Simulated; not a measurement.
The neon ion Ne4.75+, 5.25 electrons, occupied as [He] 2s2 2p(up 1, down 0.25) (fractional occupations, a model configuration). Method: scalar-relativistic Kohn-Sham, SCAN, spin-polarised, spherical densities, finite nucleus; meta-GGA in the generalised Kohn-Sham scheme; Fermi nuclear charge, rms radius 3.0055 fm; computed with a radial shooting solver on a logarithmic mesh with Libxc functionals.

X-ray form factor f0, the Fourier transform of the density (f0(0) = 5.25):

sin(theta)/lambda (1/angstrom)  f0 (electrons)
0.05                                     5.212
0.1                                      5.102
0.15                                     4.926
0.2                                      4.696
0.25                                     4.427
0.3                                      4.133
0.4                                      3.528
0.5                                      2.970
0.6                                      2.509
0.8                                      1.903
1                                        1.595
1.25                                     1.391
1.5                                      1.242
2                                        0.958

Time and hardware: the calculation behind this took 0.11 s (wall time) on one thread (processor not recorded).
